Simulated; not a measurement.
Reaction (formal exchange of groups at a Ga–I bond): `[GaH2][I]` + `O=C(O)O` → `O=[C](O)[GaH2]` + `OI`

Program: an electronic-structure code. Geometries: PBE0-D4/def2-TZVP. ΔE: electronic, gas phase. CBS: MP2 limit from def2 TZ/QZ plus the TZ coupled-cluster correction, frozen cores. DFT in def2-TZVPP. B3LYP here is the variant with VWN-RPA as its local correlation; programs differ in this. HSE06 is defined as in plane-wave codes. Elements past krypton have def2 core potentials. For Ga, I outer-core shells are correlated without core-valence functions, which leaves a few kJ/mol of doubt a bond. Scalar relativity is left out up to krypton. Each species was taken in one conformer, which may not be the lowest.

Is it downhill or uphill in electronic energy at CCSD(T)/CBS, and by how much? (Best estimate.)

Computed: Uphill: ΔE = +296.2 kJ/mol.

What do these levels give: B97M-V, B3LYP-D4, r2SCAN0-D4, B3LYP, r2SCAN0, HSE06, HF/def2-SVP, CCSD(T)/def2-SVP, HF/def2-TZVPP, HF/def2-QZVPP, SCS-MP2/def2-QZVPP, HF/CBS(def2)? (Best estimate.)

The calculation gave: B97M-V 295.8, B3LYP-D4 291.6, r2SCAN0-D4 330.9, B3LYP 292.9, r2SCAN0 331.2, HSE06 315.5, HF/def2-SVP 388.0, CCSD(T)/def2-SVP 343.6, HF/def2-TZVPP 353.8, HF/def2-QZVPP 348.3, SCS-MP2/def2-QZVPP 299.7, HF/CBS(def2) 347.6 kJ/mol.

Largest T1 diagnostic among the species: 0.017.

Leaving LDA and LC-ωPBE aside and taking each functional with its dispersion term where it has one, the values, not all of them listed here, spread over 65.4 kJ/mol, from BLYP-D4 to r2SCAN0-D4. LDA lies +23.0 kJ/mol from PBE without D4. At CCSD(T), def2-SVP lies +47.4 kJ/mol from the extrapolated value and def2-TZVPP +6.6 kJ/mol.

Wall-clock times of runs on species here (3 to 7 atoms): BLYP-D4/def2-TZVPP single point (4 runs), 0.4 to 3.9 s each on 2 to 4 threads; B3LYP-D4/def2-TZVPP single point (4 runs), 0.6 to 6.5 s each on 2 to 4 threads; MP2/def2-QZVPP single point (3 runs), 6.5 to 29 s each on 2 threads; PBE0-D4/def2-TZVP vibrational analysis (4 runs), 5 s to 2.7 min each on 2 to 4 threads. They ran on various Arm Neoverse and Intel Xeon processors (where recorded). Some hosts were shared, and the program was a development build.
